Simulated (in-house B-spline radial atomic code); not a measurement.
Successive ionisation energies of plutonium; each step leads to the configuration of the next row (after the last: bare). NIST's values go from ground level to ground level; the uncertainty of those that are theory runs from under 0.1 % in few-electron ions to several per cent in heavy many-electron ones. Computed with a B-spline radial code for spherical atoms: non-relativistic Hartree-Fock, average of the configuration, point nuclei.

This level leaves out relativity, spin-orbit splitting included, which matters for heavy ions.

| ion | configuration | ionisation energy (eV) | tabulated value (eV) | computed minus tabulated (eV) | highest orbital | largest mean radius (bohr) |
| --- | --- | --- | --- | --- | --- | --- |
| Pu87+ | [He] 2s2 2p3 | 27262.7 | 27840 | -577 | 2p | 0.065505 |
| Pu88+ | [He] 2s2 2p2 | 27693.3 | 32800 | -5107 | 2p | 0.065294 |
| Pu89+ | [He] 2s2 2p1 | 28126.8 | 33400 | -5273 | 2p | 0.065085 |
| Pu90+ | [He] 2s2 | 28665.1 | 34100 | -5435 | 2s | 0.064877 |
| Pu91+ | [He] 2s1 | ? | ? | ? | ? | ? |
| Pu92+ | 1s2 | ? | ? | ? | ? | ? |
| Pu93+ | 1s1 | 120219.9 | 138640.2 | -18420 | 1s | 0.015957 |

Task: Fill in the row of Pu91+.

Result: ionisation energy (eV): 29044.1; tabulated value (eV): 34625.8; computed minus tabulated (eV): -5582; highest orbital: 2s; largest mean radius (bohr): 0.064685.

Task: Fill in the row of Pu92+.

Result: ionisation energy (eV): 118624.3; tabulated value (eV): 136305.1; computed minus tabulated (eV): -17681; highest orbital: 1s; largest mean radius (bohr): 0.016021.

Task: Where is the largest jump?

Result: From Pu91+ to Pu92+, by a factor of 4.08 (29044 to 118620 eV); the highest orbital goes from 2s to 1s.

Cost: 7 timed runs behind this took 0.01 to 0.04 s of wall time each (median 0.02 s), on one thread (processor not recorded).
